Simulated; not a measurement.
CdS (SMILES [S]=[Cd]), singlet, at a GFN2-xTB geometry (such geometries of metal compounds can be far from the true shape) (core potentials on Cd).

The program was given this input:
Input:
```yaml
crystal:
  periodic: [false, false, false]
  atoms:
    - {symbol: Cd, position_ang: [-0.00000000, -0.00000000, -0.55920001]}
    - {symbol: S, position_ang: [0.00000000, 0.00000000, 1.67760003]}
basis:
  gaussian:
    orbitals: def2-SVP
hamiltonian:
  xc: pbe0
```

Problem. What does this run give for the total energy, number of basis functions?

Solution. 
| Property | Result |
|---|---|
| total energy | -565.6064 Eh |
| number of basis functions | 49 |
